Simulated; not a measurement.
PBE against PBE0 for [HfH3(OH)2]−, multiplicity 1. Each level is taken at its own relaxed geometries (where no basis is named, def2-TZVPD with def2 ECPs; DFT functionals carry a dispersion term only where D3 is named).

The structure compared is the lowest at PBE0 among those that both levels reach and that pass the checks made (modes over 15 cm⁻¹, clear bonding, no singlet with degenerate open orbitals and, where defined, T1 under 0.022 for singlets or 0.03 for open shells and <S²> within 0.1 of the pure value). Its geometry at PBE0:

```xyz
8

Hf     0.1726    -0.3008     0.0292
O     -0.2886    -0.0359     1.9716
H     -0.7808     0.7085     2.3122
O      0.3418    -0.0566    -1.9626
H     -0.0182     0.6834    -2.4476
H      2.0619    -0.3714     0.3323
H     -0.7881     1.3724    -0.1335
H     -0.7008    -1.9996    -0.1018
```
Charge -1, spin multiplicity 1.

| quantity | PBE | PBE0 | PBE − PBE0 |
|---|---|---|---|
| five-coordinate with largest angles of 144° and 136° (C1) above distorted trigonal bipyramidal, trans O/O (C2v) [sorted bond angles differing by up to 51°; H–O–Hf–O torsions 10/120° against 0°] (kcal/mol) | 1.1 | 0.3 | +0.8 |
| five-coordinate with largest angles of 147° and 136° (C1) above distorted trigonal bipyramidal, trans O/O (C2v) [sorted bond angles differing by up to 54°; H–O–Hf–O torsions 141/180° against 0°] (kcal/mol) | 1.1 | 0.4 | +0.7 |
| Cs saddle (five-coordinate with largest angles of 141° and 140°; mode on H atoms) above the C1 minimum (kcal/mol) | 0.2 | 0.3 | -0.1 |
| mean Hf–H bond (Å) | 1.929 | 1.922 | +0.007 |
| mean O–H bond (Å) | 0.967 | 0.955 | +0.012 |
| mean O–Hf bond (Å) | 2.028 | 2.014 | +0.014 |
| highest mode (cm⁻¹) | 3797 | 3963 | -166 |
| harmonic zero-point energy (kcal/mol) | 25.62 | 26.43 | -0.81 |

Energy differences are electronic, without zero-point terms. The ab initio and DFT runs are restricted. Only some starts were tried; other isomers or loose complexes may lie lower. Modes are matched by rank, not by symmetry. 

PBE0 is itself an approximate functional, so these are differences between two approximations. Differences are taken before rounding.
Like structures have the same bonds, angles within 12° and torsions within 30°; open shells and d-metal species must also agree within 0.045 Å and 12 % in the top mode, and such a diatomic may not be both longer by over 0.015 Å and stiffer by over 3 % at one level, to screen out the grossest mismatches of electronic state.
Spin–orbit coupling is left out, which matters for heavy atoms.
Bonds are judged by distance (1.2 times the sum of covalent radii, 1.32 for bridging hydrogen, 1.5 where pieces are held stiffly; atoms across a flat four-ring of two O, N, S or halogen bridges, and doubly bridged s-block atoms, are not joined).
